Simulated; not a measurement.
Molecule: C$_{4}$H$_{5}$, charge 0, multiplicity 2. It need not be the lowest isomer of its formula. 
Coordinates optimised at B3LYP-D3(BJ)/def2-TZVP:
```
C
C 1 1.3114
H 2 1.0758 1 148.84
C 1 1.4490 2 63.60 3 178.42
H 4 1.0902 1 129.72 2 114.82
C 1 1.4702 2 150.29 3 -0.61
H 6 1.0899 1 112.05 2 1.58
H 6 1.0931 7 109.08 1 122.22
H 6 1.0937 7 109.09 8 116.17
```
Charge 0, spin multiplicity 2.

Basis-set convergence of Hartree-Fock and CCSD(T) correlation energies (hartree) with the program. Cores are frozen in the correlated levels unless marked. UHF or UKS for open shells. No spin-orbit coupling. No relativistic terms.

```tsv
basis	functions	E(HF)	E(corr, CCSD(T))
aug-cc-pVDZ	137	-154.25708	-0.58955
aug-cc-pVTZ	299	?	?
```

Question: What belongs in the gaps?

Answer: 
- aug-cc-pVTZ, E(HF): -154.29491
- aug-cc-pVTZ, E(corr, CCSD(T)): -0.69321
